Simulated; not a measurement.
Minus the highest occupied eigenvalue as an estimate of the ionisation energy, Pr to Pr19+. The LB94 potential has the -1/r tail that LDA and GGA lack but no energy functional. All-electron calculation, Dirac Kohn-Sham, LB94 model potential, spin-unpolarised, spherical densities, finite nucleus; open shells fill j = l - 1/2 first; Fermi nuclear charge, rms radius 4.8919 fm. Program: a radial shooting solver on a logarithmic mesh with Libxc functionals.

| species | configuration | HOMO | -e(HOMO) (eV) | <r> (bohr) | IE, NIST (eV) | kind |
|---|---|---|---|---|---|---|
| Pr | [Xe] 4f3 6s2 | 6s1/2 | 6.187 | 4.20 | 5.470 | semi-emp. |
| Pr+ | [Xe] 4f3 6s1 | 6s1/2 | 11.825 | 3.78 | 10.63 | semi-emp. |
| Pr2+ | [Xe] 4f3 | 4f5/2 | 21.770 | 1.08 | 21.624 | exp. |
| Pr3+ | [Xe] 4f2 | 4f5/2 | 38.870 | 0.972 | 38.98 | semi-emp. |
| Pr4+ | [Xe] 4f1 | 4f5/2 | 58.501 | 0.901 | 57.53 | semi-emp. |
| Pr5+ | [Xe] | 5p3/2 | 83.075 | 1.57 | 82 | theory |
| Pr6+ | [Kr] 4d10 4f1 5s2 5p4 | 4f5/2 | 90.162 | 0.871 | 97 | theory |
| Pr7+ | [Kr] 4d10 4f1 5s2 5p3 | 4f5/2 | 107.08 | 0.858 | 112 | theory |
| Pr8+ | [Kr] 4d10 4f1 5s2 5p2 | 4f5/2 | 124.71 | 0.845 | 131 | theory |
| Pr9+ | [Kr] 4d10 4f2 5s2 | 4f5/2 | 137.58 | 0.858 | 148 | theory |
| Pr10+ | [Kr] 4d10 5s2 5p1 | 5p1/2 | 166.07 | 1.36 | 162 | theory |
| Pr11+ | [Kr] 4d10 5s2 | 5s1/2 | 204.60 | 1.26 | 196 | theory |
| Pr12+ | [Kr] 4d10 5s1 | 5s1/2 | 223.56 | 1.24 | 217.0 | semi-emp. |
| Pr13+ | [Kr] 4d10 | 4d5/2 | 349.00 | 0.697 | 350 | theory |
| Pr14+ | [Kr] 4d9 | 4d5/2 | 380.57 | 0.686 | 378 | theory |
| Pr15+ | [Kr] 4d8 | 4d5/2 | 412.87 | 0.676 | 412 | theory |
| Pr16+ | [Kr] 4d7 | 4d5/2 | 445.90 | 0.667 | 445 | theory |
| Pr17+ | [Kr] 4d6 | 4d5/2 | 479.62 | 0.657 | 478 | theory |
| Pr18+ | [Kr] 4d5 | 4d5/2 | 514.05 | 0.648 | 516 | theory |
| Pr19+ | [Kr] 4d4 | 4d3/2 | 554.10 | 0.633 | 554 | theory |

Reference values: NIST Atomic Spectra Database (exp. = measured, semi-emp. = semi-empirical, theory = theoretical value adopted there). Spin polarisation and multiplet splitting are left out.

Beside tabulated values, note that spin-unpolarised runs miss the spin-polarisation part of the exchange energy of open shells.

Time and hardware: 20 timed runs behind this took 0.14 to 6.1 s of wall time each (median 0.18 s), on one thread (processor not recorded).
